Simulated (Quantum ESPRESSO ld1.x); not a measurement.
Input (ld1.x (Quantum ESPRESSO 7.5)):

```
 &input
    atom='Pa',
    iswitch=1,
    rel=2,
    dft='PW',
    config='[Rn] 5f2 6f2 7s0 6d0',
    rel_dist='energy',
    verbosity='high',
    lsmall=.true.,
    prefix='ld1',
    max_out_wfc=37,
    file_charge='ld1.rho',
 /
```

Output (excerpt):

```
     Program LD1 v.7.5 starts

     --------------------------- All-electron run ----------------------------

     dirac relativistic calculation

     atomic number is 91.00
     dft =PW   lsd =0 sic =0 latt =0  beta=0.20 tr2=1.0E-14
     Exchange-correlation= PW
                           (   1   4   0   0   0   0   0)
     mesh =2141 r(mesh) = 100.39782 a.u. xmin = -8.00 dx = 0.00800
     1 Ry =  13.60569312 eV, c = 137.03599908

     n l j   nl                  e(Ry)          e(Ha)          e(eV)
     Spin orbit split results
     1 0 0.5 1S 1( 2.00)   -8285.015844908   -4142.507922454-112723.3831050
     2 0 0.5 2S 1( 2.00)   -1541.705018460    -770.852509230 -20975.9653673
     2 1 0.5 2P 1( 2.00)   -1486.184573319    -743.092286660 -20220.5712287
     2 1 1.5 2P 1( 4.00)   -1219.836384808    -609.918192404 -16596.7195120
     3 0 0.5 3S 1( 2.00)    -388.320345603    -194.160172801  -5283.3674557
     3 1 0.5 3P 1( 2.00)    -363.107396624    -181.553698312  -4940.3278092
     3 1 1.5 3P 1( 4.00)    -301.925630741    -150.962815370  -4107.9074778
     4 0 0.5 4S 1( 2.00)     -98.827213271     -49.413606636  -1344.6127360
     4 1 0.5 4P 1( 2.00)     -87.523006868     -43.761503434  -1190.8111726
     4 1 1.5 4P 1( 4.00)     -71.644082536     -35.822041268   -974.7674011
     3 2 1.5 3D 1( 4.00)    -261.821877713    -130.910938857  -3562.2681211
     3 2 2.5 3D 1( 6.00)    -249.334366164    -124.667183082  -3392.3668710
     5 0 0.5 5S 1( 2.00)     -22.522244128     -11.261122064   -306.4307420
     5 1 0.5 5P 1( 2.00)     -18.171083108      -9.085541554   -247.2301805
     5 1 1.5 5P 1( 4.00)     -14.452535256      -7.226267628   -196.6367595
     4 2 1.5 4D 1( 4.00)     -53.585967397     -26.792983698   -729.0742281
     4 2 2.5 4D 1( 6.00)     -50.658015973     -25.329007986   -689.2374195
     6 0 0.5 6S 1( 2.00)      -4.326503827      -2.163251914    -58.8650834
     5 2 1.5 5D 1( 4.00)      -8.102228378      -4.051114189   -110.2364329
     5 2 2.5 5D 1( 6.00)      -7.555476211      -3.777738105   -102.7974907
     4 3 2.5 4F 1( 6.00)     -26.922580708     -13.461290354   -366.3003712
     4 3 3.5 4F 1( 8.00)     -26.167736817     -13.083868409   -356.0301969
     6 1 0.5 6P 1( 2.00)      -3.072252720      -1.536126360    -41.8001277
     6 1 1.5 6P 1( 4.00)      -2.448727944      -1.224363972    -33.3166409
     5 3 2.5 5F 1( 2.00)      -1.156472191      -0.578236096    -15.7346057
     5 3 3.5 5F 1( 0.00)      -1.101814292      -0.550907146    -14.9909471
     6 3 2.5 6F 1( 2.00)      -0.233096276      -0.116548138     -3.1714364
     6 3 3.5 6F 1( 0.00)      -0.231192334      -0.115596167     -3.1455320
     7 0 0.5 7S 1( 0.00)      -0.998716225      -0.499358113    -13.5882265
     6 2 1.5 6D 1( 0.00)      -1.024983481      -0.512491740    -13.9456107
     6 2 2.5 6D 1( 0.00)      -0.971608952      -0.485804476    -13.2194132
     Averaged results
     1 0     1S 1( 2.00)   -8285.015844908   -4142.507922454-112723.3831050
     2 0     2S 1( 2.00)   -1541.705018460    -770.852509230 -20975.9653673
     2 1     2P 1( 6.00)   -1308.619114311    -654.309557156 -17804.6700842
     3 0     3S 1( 2.00)    -388.320345603    -194.160172801  -5283.3674557
     3 1     3P 1( 6.00)    -322.319552702    -161.159776351  -4385.3809216
     4 0     4S 1( 2.00)     -98.827213271     -49.413606636  -1344.6127360
     4 1     4P 1( 6.00)     -76.937057313     -38.468528657  -1046.7819916
     3 2     3D 1(10.00)    -254.329370784    -127.164685392  -3460.3273710
     5 0     5S 1( 2.00)     -22.522244128     -11.261122064   -306.4307420
     5 1     5P 1( 6.00)     -15.692051207      -7.846025603   -213.5012332
     4 2     4D 1(10.00)     -51.829196542     -25.914598271   -705.1721430
     6 0     6S 1( 2.00)      -4.326503827      -2.163251914    -58.8650834
     5 2     5D 1(10.00)      -7.774177078      -3.887088539   -105.7730676
     4 3     4F 1(14.00)     -26.491241342     -13.245620671   -360.4317001
     6 1     6P 1( 6.00)      -2.656569536      -1.328284768    -36.1444699
     5 3     5F 1( 2.00)      -1.125239106      -0.562619553    -15.3096580
     6 3     6F 1( 2.00)      -0.232008309      -0.116004155     -3.1566339
     7 0     7S 1( 0.00)      -0.998716225      -0.499358113    -13.5882265
     6 2     6D 1( 0.00)      -0.992958764      -0.496479382    -13.5098922

     final scf error:  5.5E-15 reached in  35 iterations

     Etot =  -54574.688638 Ry,  -27287.344319 Ha, -742526.465892 eV

     Ekin =   66561.041662 Ry,   33280.520831 Ha,  905609.106798 eV
     Encl = -140547.496554 Ry,  -70273.748277 Ha,-1912246.107325 eV
     Eh   =   20321.396469 Ry,   10160.698235 Ha,  276486.684193 eV
     Exc  =    -909.630215 Ry,    -454.815107 Ha,  -12376.149558 eV

     normalization and overlap integrals

     s(1S/1S) =  1.000000  <r> =   0.0139  <r2> =    0.0003  r(max) =   0.0083
     LC norm =  0.87568402 + SC norm =  0.12431598 =  1.00000000
     s(2S/2S) =  1.000000  <r> =   0.0575  <r2> =    0.0040  r(max) =   0.0491
     LC norm =  0.97077670 + SC norm =  0.02922330 =  1.00000000
     s(2P/2P) =  1.000000  <r> =   0.0466  <r2> =    0.0028  r(max) =   0.0359
     LC norm =  0.97065890 + SC norm =  0.02934110 =  1.00000000
     s(2P/2P) =  1.000000  <r> =   0.0567  <r2> =    0.0039  r(max) =   0.0442
     LC norm =  0.97509154 + SC norm =  0.02490846 =  1.00000000
     s(3S/3S) =  1.000000  <r> =   0.1496  <r2> =    0.0258  r(max) =   0.1388
     LC norm =  0.98999274 + SC norm =  0.01000726 =  1.00000000
     s(3P/3P) =  1.000000  <r> =   0.1407  <r2> =    0.0232  r(max) =   0.1291
     LC norm =  0.99003853 + SC norm =  0.00996147 =  1.00000000
     s(3P/3P) =  1.000000  <r> =   0.1589  <r2> =    0.0293  r(max) =   0.1468
     LC norm =  0.99134391 + SC norm =  0.00865609 =  1.00000000
     s(4S/4S) =  1.000000  <r> =   0.3258  <r2> =    0.1200  r(max) =   0.3113
     LC norm =  0.99638416 + SC norm =  0.00361584 =  1.00000000
     s(4P/4P) =  1.000000  <r> =   0.3243  <r2> =    0.1199  r(max) =   0.3064
     LC norm =  0.99648446 + SC norm =  0.00351554 =  1.00000000
     s(4P/4P) =  1.000000  <r> =   0.3608  <r2> =    0.1479  r(max) =   0.3400
     LC norm =  0.99699269 + SC norm =  0.00300731 =  1.00000000
     s(3D/3D) =  1.000000  <r> =   0.1370  <r2> =    0.0220  r(max) =   0.1127
     LC norm =  0.99144657 + SC norm =  0.00855343 =  1.00000000
     s(3D/3D) =  1.000000  <r> =   0.1424  <r2> =    0.0237  r(max) =   0.1173
     LC norm =  0.99177493 + SC norm =  0.00822507 =  1.00000000
     s(5S/5S) =  1.000000  <r> =   0.6823  <r2> =    0.5206  r(max) =   0.6448
     LC norm =  0.99884929 + SC norm =  0.00115071 =  1.00000000
     s(5P/5P) =  1.000000  <r> =   0.7112  <r2> =    0.5682  r(max) =   0.6657
     LC norm =  0.99894332 + SC norm =  0.00105668 =  1.00000000
     s(5P/5P) =  1.000000  <r> =   0.7912  <r2> =    0.7029  r(max) =   0.7387
     LC norm =  0.99911599 + SC norm =  0.00088401 =  1.00000000
     s(4D/4D) =  1.000000  <r> =   0.3580  <r2> =    0.1478  r(max) =   0.3293
     LC norm =  0.99719808 + SC norm =  0.00280192 =  1.00000000
     s(4D/4D) =  1.000000  <r> =   0.3691  <r2> =    0.1568  r(max) =   0.3373
     LC norm =  0.99732147 + SC norm =  0.00267853 =  1.00000000
     s(6S/6S) =  1.000000  <r> =   1.5053  <r2> =    2.5282  r(max) =   1.3787
     LC norm =  0.99972072 + SC norm =  0.00027928 =  1.00000000
     s(5D/5D) =  1.000000  <r> =   0.8919  <r2> =    0.9042  r(max) =   0.8002
     LC norm =  0.99930682 + SC norm =  0.00069318 =  1.00000000
     s(5D/5D) =  1.000000  <r> =   0.9207  <r2> =    0.9635  r(max) =   0.8262
     LC norm =  0.99934464 + SC norm =  0.00065536 =  1.00000000
     s(4F/4F) =  1.000000  <r> =   0.3597  <r2> =    0.1519  r(max) =   0.2897
     LC norm =  0.99766293 + SC norm =  0.00233707 =  1.00000000
     s(4F/4F) =  1.000000  <r> =   0.3652  <r2> =    0.1564  r(max) =   0.2920
     LC norm =  0.99771307 + SC norm =  0.00228693 =  1.00000000
     s(6P/6P) =  1.000000  <r> =   1.6776  <r2> =    3.1545  r(max) =   1.5176
     LC norm =  0.99977589 + SC norm =  0.00022411 =  1.00000000
     s(6P/6P) =  1.000000  <r> =   1.8954  <r2> =    4.0250  r(max) =   1.6975
     LC norm =  0.99982330 + SC norm =  0.00017670 =  1.00000000
     s(5F/5F) =  1.000000  <r> =   1.4910  <r2> =    2.7158  r(max) =   1.1020
     LC norm =  0.99972598 + SC norm =  0.00027402 =  1.00000000
     s(5F/5F) =  1.000000  <r> =   1.5291  <r2> =    2.8615  r(max) =   1.1288
     LC norm =  0.99973808 + SC norm =  0.00026192 =  1.00000000
     s(6F/6F) =  1.000000  <r> =   6.8785  <r2> =   53.2375  r(max) =   6.1052
     LC norm =  0.99998592 + SC norm =  0.00001408 =  1.00000000
     s(6F/6F) =  1.000000  <r> =   6.9372  <r2> =   54.1195  r(max) =   6.1542
     LC norm =  0.99998585 + SC norm =  0.00001415 =  1.00000000
     s(7S/7S) =  1.000000  <r> =   3.5065  <r2> =   13.7158  r(max) =   3.1936
     LC norm =  0.99994301 + SC norm =  0.00005699 =  1.00000000
     s(6D/6D) =  1.000000  <r> =   2.6413  <r2> =    7.9501  r(max) =   2.2460
     LC norm =  0.99991036 + SC norm =  0.00008964 =  1.00000000
     s(6D/6D) =  1.000000  <r> =   2.7389  <r2> =    8.5484  r(max) =   2.3190
     LC norm =  0.99991645 + SC norm =  0.00008355 =  1.00000000

     LC charge = 89.27364520 + SC charge =  0.72635480 = 90.00000000

     ------------------------ End of All-electron run ------------------------
```

Run on one thread of a shared host, so times are rough (Intel(R) Xeon(R) Processor @ 2.60GHz): 0.88 s of CPU time, 2.2 s wall, 35 iterations on 2141 mesh points.
